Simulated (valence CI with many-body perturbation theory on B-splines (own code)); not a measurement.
Energy levels of Cf⁶⁶⁺

Computed by valence CI with perturbative core correlation (CI+MBPT): four valence electrons over a frozen Dirac-Fock core [Ar] 3d10, radial functions for each j: 11 s, 11 p, 10 d, 8 f, 5 g, 2 h, with the one-electron correlation potential Σ1 (screened to all orders), the two-electron term Σ2, the three-electron term Σ3, Breit, model QED; selected single and double excitations, second order for the rest, scaled by the run's own slope (own B-spline code, finite nucleus).

No measured spectrum was set against this ion. As an estimate, large intervals hold to a few tenths of a per cent, small ones and those within an open d or f shell to about a per cent. Among the levels kept, up to 570 cm⁻¹ of a level comes from second order outside the variational space, and about a tenth of that is noise between levels of different J, which matters for small intervals.

Levels 46 to 90 of 173, with energies above the lowest level, (4s^2 4p1/2^2) J=0. "Leading %" is the weight of the configuration and term that name the level; weights of strongly mixed levels are sums over their largest components and can fall short, so below about 35 % the name and the second component can differ from the true leading terms, or belong to a minority configuration. In the jj column 3d3/2^4 stands for four electrons in 3d with j = 3/2.

| No. | Configuration | Term | J | E (eV) | Leading % | Leading jj | Second component | g |
| --- | --- | --- | --- | --- | --- | --- | --- | --- |
| 46 | 4s4p²4d | ³D | 3 | 1298.0 | 28 | 4s 4p1/2 4p3/2 4d3/2 (98 %) | 20 % 4s4p²4d ¹F | 1.169 |
| 47 | 4s4p²4d | ³P | 1 | 1299.0 | 21 | 4s 4p1/2 4p3/2 4d3/2 (98 %) | 16 % 4s4p²4d ³D | 1.295 |
| 48 | 4s4p²4d | ³D | 2 | 1300.8 | 30 | 4s 4p1/2 4p3/2 4d3/2 (95 %) | 19 % 4s4p²4d ⁵P | 1.356 |
| 49 | 4s4p²4d | ³D | 1 | 1302.4 | 39 | 4s 4p1/2 4p3/2 4d3/2 (98 %) | 20 % 4s4p²4d ⁵P | 1.162 |
| 50 | 4s4p²4d | ³G | 3 | 1302.7 | 33 | 4s 4p1/2 4p3/2 4d3/2 (98 %) | 19 % 4s4p²4d ³F | 1.037 |
| 51 | 4s4p²4d | ³D | 1 | 1321.7 | 40 | 4s 4p1/2 4p3/2 4d3/2 (97 %) | 24 % 4s4p²4d ¹P | 0.990 |
| 52 | 4s4p²4d | ³F | 2 | 1324.8 | 32 | 4s 4p1/2 4p3/2 4d3/2 (90 %) | 18 % 4s4p²4d ¹D | 0.993 |
| 53 | 4s4p²4d | ³P | 0 | 1326.0 | 70 | 4s 4p1/2 4p3/2 4d3/2 (84 %) | 15 % 4s4p²4d ¹S |  |
| 54 | 4s4p²4d | ⁵D | 4 | 1350.0 | 46 | 4s 4p1/2 4p3/2 4d5/2 (99 %) | 34 % 4s4p²4d ⁵F | 1.383 |
| 55 | 4s4p²4d | ³G | 5 | 1365.5 | 63 | 4s 4p1/2 4p3/2 4d5/2 (99 %) | 37 % 4s4p²4d ⁵F | 1.263 |
| 56 | 4s4p²4d | ³P | 2 | 1366.5 | 36 | 4s 4p1/2 4p3/2 4d5/2 (98 %) | 17 % 4s4p²4d ⁵P | 1.372 |
| 57 | 4s4p²4d | ³F | 3 | 1374.5 | 41 | 4s 4p1/2 4p3/2 4d5/2 (97 %) | 23 % 4s4p²4d ⁵P | 1.278 |
| 58 | 4s4p²4d | ³D | 3 | 1380.9 | 62 | 4s 4p1/2 4p3/2 4d5/2 (98 %) | 9 % 4s4p²4d ¹F | 1.299 |
| 59 | 4s4p²4d | ³P | 1 | 1382.3 | 36 | 4s 4p1/2 4p3/2 4d5/2 (96 %) | 28 % 4s4p²4d ³D | 1.159 |
| 60 | 4s4p²4d | ¹G | 4 | 1384.7 | 40 | 4s 4p1/2 4p3/2 4d5/2 (95 %) | 35 % 4s4p²4d ³F | 1.158 |
| 61 | 4s4p²4d | ¹D | 2 | 1385.0 | 23 | 4s 4p1/2 4p3/2 4d5/2 (80 %) | 13 % 4s4p²4d ³F | 1.053 |
| 62 | 4s²4d² | ³F | 2 | 1390.8 | 55 | 4s^2 4d3/2^2 (73 %) | 15 % 4s²4d² ¹D | 0.838 |
| 63 | 4s4p²4d | ³D | 3 | 1391.3 | 41 | 4s 4p1/2 4p3/2 4d5/2 (97 %) | 26 % 4s4p²4d ³F | 1.235 |
| 64 | 4s4p²4d | ³F | 4 | 1394.0 | 56 | 4s 4p1/2 4p3/2 4d5/2 (94 %) | 27 % 4s4p²4d ³G | 1.171 |
| 65 | 4s4p²4d | ³D | 1 | 1395.6 | 39 | 4s 4p1/2 4p3/2 4d5/2 (96 %) | 25 % 4s4p²4d ¹P | 0.922 |
| 66 | 4s²4d² | ³P | 0 | 1402.9 | 44 | 4s^2 4d3/2^2 (74 %) | 30 % 4s²4d² ¹S |  |
| 67 | 4s4p²4d | ³S | 1 | 1404.6 | 29 | 4s 4p1/2 4p3/2 4d5/2 (97 %) | 15 % 4s4p²4d ³D | 1.334 |
| 68 | 4s4p²4d | ¹S | 0 | 1405.7 | 40 | 4s 4p1/2 4p3/2 4d5/2 (74 %) | 35 % 4s4p²4d ³P |  |
| 69 | 4s4p²4d | ³D | 2 | 1406.5 | 40 | 4s 4p1/2 4p3/2 4d5/2 (95 %) | 25 % 4s4p²4d ¹D | 1.161 |
| 70 | 4s4p²4d | ¹F | 3 | 1408.2 | 45 | 4s 4p1/2 4p3/2 4d5/2 (95 %) | 26 % 4s4p²4d ³F | 1.063 |
| 71 | 4s4p²4d | ³P | 2 | 1411.0 | 42 | 4s 4p1/2 4p3/2 4d5/2 (95 %) | 17 % 4s4p²4d ³F | 1.179 |
| 72 | 4p³4d | ³D° | 2 | 1461.3 | 29 | 4p1/2^2 4p3/2 4d3/2 (92 %) | 19 % 4p³4d ³F° | 1.027 |
| 73 | 4p³4d | ³P° | 0 | 1466.6 | 61 | 4p1/2^2 4p3/2 4d3/2 (93 %) | 22 % 4p³4d ⁵D° |  |
| 74 | 4s²4d² | ³F | 3 | 1467.5 | 62 | 4s^2 4d3/2 4d5/2 (62 %) | 16 % 4s²4p4f ³F | 1.046 |
| 75 | 4s²4d² | ¹G | 4 | 1469.3 | 45 | 4s^2 4d3/2 4d5/2 (56 %) | 21 % 4s²4p4f ³G | 1.038 |
| 76 | 4p³4d | ³D° | 1 | 1470.5 | 34 | 4p1/2^2 4p3/2 4d3/2 (96 %) | 27 % 4p³4d ³P° | 1.084 |
| 77 | 4p³4d | ³F° | 3 | 1472.0 | 27 | 4p1/2^2 4p3/2 4d3/2 (95 %) | 21 % 4p³4d ³G° | 1.073 |
| 78 | 4s²4d² | ³P | 2 | 1475.2 | 32 | 4s^2 4d3/2 4d5/2 (68 %) | 20 % 4s²4d² ¹D | 1.075 |
| 79 | 4s²4d² | ³P | 1 | 1480.9 | 93 | 4s^2 4d3/2 4d5/2 (93 %) |  | 1.480 |
| 80 | 4s²4d² | ³F | 3 | 1483.3 | 31 | 4s^2 4p3/2 4f5/2 (64 %) | 28 % 4s²4p4f ³F | 1.006 |
| 81 | 4s²4p4f | ³D | 2 | 1486.6 | 36 | 4s^2 4p3/2 4f5/2 (73 %) | 34 % 4s²4p4f ³F | 0.987 |
| 82 | 4s²4p4f | ³D | 1 | 1487.8 | 98 | 4s^2 4p3/2 4f5/2 (98 %) |  | 0.503 |
| 83 | 4s4p³ | ³P° | 2 | 1492.7 | 50 | 4s 4p3/2^3 (99 %) | 19 % 4s4p³ ⁵S° | 1.463 |
| 84 | 4s²4p4f | ³G | 4 | 1495.7 | 35 | 4s^2 4p3/2 4f5/2 (46 %) | 32 % 4s²4p4f ³F | 1.103 |
| 85 | 4s²4p4f | ³G | 5 | 1508.8 | 98 | 4s^2 4p3/2 4f7/2 (98 %) |  | 1.192 |
| 86 | 4s²4p4f | ³D | 3 | 1509.1 | 42 | 4s^2 4p3/2 4f7/2 (97 %) | 36 % 4s²4p4f ¹F | 1.151 |
| 87 | 4s²4p4f | ¹G | 4 | 1511.0 | 42 | 4s^2 4p3/2 4f7/2 (66 %) | 37 % 4s²4p4f ³F | 1.128 |
| 88 | 4s4p4d² | ⁵G° | 2 | 1511.6 | 54 | 4s 4p1/2 4d3/2^2 (96 %) | 33 % 4s4p4d² ³F° | 0.529 |
| 89 | 4s4p³ | ¹P° | 1 | 1515.9 | 35 | 4s 4p3/2^3 (99 %) | 25 % 4s4p³ ³D° | 1.177 |
| 90 | 4s²4p4f | ¹D | 2 | 1520.6 | 55 | 4s^2 4p3/2 4f7/2 (93 %) | 33 % 4s²4p4f ³D | 1.059 |

Timing: the run behind this took 4.4 min (wall time) on one thread of Arm Neoverse N1. The host was shared with other jobs, which can slow a run.
